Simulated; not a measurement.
All-electron atom: Po in [Xe] 4f14 5d9.5 6s2 6p4 7p0.5 (fractional occupations, a model configuration). Method: scalar-relativistic Kohn-Sham, exchange-only PBE, spin-polarised, spherical densities, point nucleus; open shells are filled with parallel spins first (spin-orbit coupling, left out, can overturn this in heavy ions); computed with a radial shooting solver on a logarithmic mesh with Libxc functionals.

Unscreened Slater integrals over Kohn-Sham orbitals (hartree). They are taken over the spin-up orbitals.

integral       value
F0(7p,7p)   0.086209
F2(7p,7p)   0.045675
F0(7p,6p)    0.11197
F2(7p,6p)   0.017664
G0(7p,6p)  0.0032390
G2(7p,6p)  0.0041698
F0(7p,6s)    0.11345
G1(7p,6s)  0.0057431
F0(7p,5d)    0.11516
F2(7p,5d)  0.0069107
G1(7p,5d)  0.0016796
G3(7p,5d)  0.0015374
F0(6p,6p)    0.33775
F2(6p,6p)    0.18120
F0(6p,6s)    0.37924
G1(6p,6s)    0.22832
F0(6p,5d)    0.42086
F2(6p,5d)    0.12764
G1(6p,5d)   0.045320
G3(6p,5d)   0.039249
F0(6s,6s)    0.44691
F0(6s,5d)    0.53091
G2(6s,5d)    0.10437
F0(5d,5d)    0.77307
F2(5d,5d)    0.40614
F4(5d,5d)    0.27265

Derived for the open shells (J is the average intra-shell exchange parameter used in DFT+U). 5d: Racah B = F2/49 - 5 F4/441 = 0.005197 hartree, C = 35 F4/441 = 0.02164 hartree, C/B = 4.16, F4/F2 = 0.671, J = (F2 + F4)/14 = 0.04849 hartree. 6p: J = F2/5 = 0.03624 hartree. 7p: J = F2/5 = 0.009135 hartree.

The calculation behind this needed 0.35 s on one thread of Arm Neoverse V2. The host was shared with other jobs, which can slow a run.
